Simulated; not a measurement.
Cartesian coordinates in Å:
```
Cl -0.696 1.067 2.462
Si -1.523 1.308 0.584
Si -0.240 0.008 -0.841
C 0.604 -1.472 -0.096
C 1.530 -0.282 -0.348
H -1.486 2.755 0.255
H -2.942 0.877 0.655
H -0.581 -0.032 -2.282
H 0.402 -1.718 0.941
H 0.750 -2.346 -0.723
H 1.914 0.228 0.529
H 2.267 -0.394 -1.136
```

Total charge 0; spin multiplicity 1.

(1) List the r2SCAN/def2-TZVPP orbital energies in eV. (An estimate is asked.)

Results:

(1) The calculation gave: Occupied: -2753.38, -1791.99, -1790.80, -273.15, -273.15, -254.77, -193.31, -193.17, -193.16, -142.37, -141.33, -97.29, -97.19, -97.19, -96.19, -96.17, -96.16, -21.51, -20.44, -15.43, -14.19, -12.60, -11.91, -10.77, -10.02, -9.72, -9.19, -8.95, -7.95, -7.90, -7.19, -6.11. Lowest empty: -1.21, -0.96, 0.22, 0.91, 1.07, 1.33, 1.48, 2.33.
